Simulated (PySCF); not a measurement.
C2H10Ga2O2, neutral, multiplicity 1. Atoms are numbered in the order given.

```xyz
16

Ga     1.4744    -0.2789     0.0746
Ga    -1.4723     0.2738    -0.1201
O      0.2483     1.2365    -0.2488
C      0.4564     2.5382     0.2879
H      1.3354     2.5480     0.9688
H      0.6349     3.2718    -0.5279
H     -0.4292     2.8703     0.8727
H      2.1925     0.0158     1.4465
H      2.0856    -0.8290    -1.2707
O     -0.2510    -1.2213     0.3331
C     -0.4617    -2.5292    -0.1880
H     -1.4657    -2.8993     0.1085
H     -0.3914    -2.5549    -1.2994
H      0.2928    -3.2300     0.2274
H     -2.2032     0.8401     1.1564
H     -2.0650    -0.0508    -1.5447
```

Geometry: PBE-D3(BJ)/def2-SVP. The isomer is the one that the SMILES or the coordinates give; other isomers of the formula were not compared.

Computed with r2SCAN/def2-TZVP in PySCF.

ESP charges are fitted to the potential on shells at 1.4 to 2.0 van der Waals radii. Atomic charges (e):

| atom | ESP fit | meta-Löwdin | Mulliken |
|---|---|---|---|
| Ga1 | 0.51 | (withheld) | 0.40 |
| Ga2 | 0.52 | (withheld) | 0.40 |
| O3 | -0.25 | -0.53 | -0.37 |
| C4 | -0.32 | -0.11 | -0.16 |
| H5 | 0.13 | (withheld) | 0.12 |
| H6 | 0.14 | (withheld) | 0.11 |
| H7 | 0.13 | (withheld) | 0.12 |
| H8 | -0.18 | (withheld) | -0.11 |
| H9 | -0.18 | (withheld) | -0.10 |
| O10 | -0.20 | -0.53 | -0.37 |
| C11 | -0.50 | -0.11 | -0.18 |
| H12 | 0.19 | (withheld) | 0.12 |
| H13 | 0.17 | (withheld) | 0.12 |
| H14 | 0.19 | (withheld) | 0.12 |
| H15 | -0.18 | (withheld) | -0.11 |
| H16 | -0.18 | (withheld) | -0.10 |

Task: Fill in the missing entries. (Estimate from the structure and the level; the computed values follow.)

Result: 
- Ga1, meta-Löwdin: 0.47
- Ga2, meta-Löwdin: 0.47
- H5, meta-Löwdin: 0.11
- H6, meta-Löwdin: 0.11
- H7, meta-Löwdin: 0.11
- H8, meta-Löwdin: -0.08
- H9, meta-Löwdin: -0.08
- H12, meta-Löwdin: 0.11
- H13, meta-Löwdin: 0.11
- H14, meta-Löwdin: 0.11
- H15, meta-Löwdin: -0.08
- H16, meta-Löwdin: -0.08
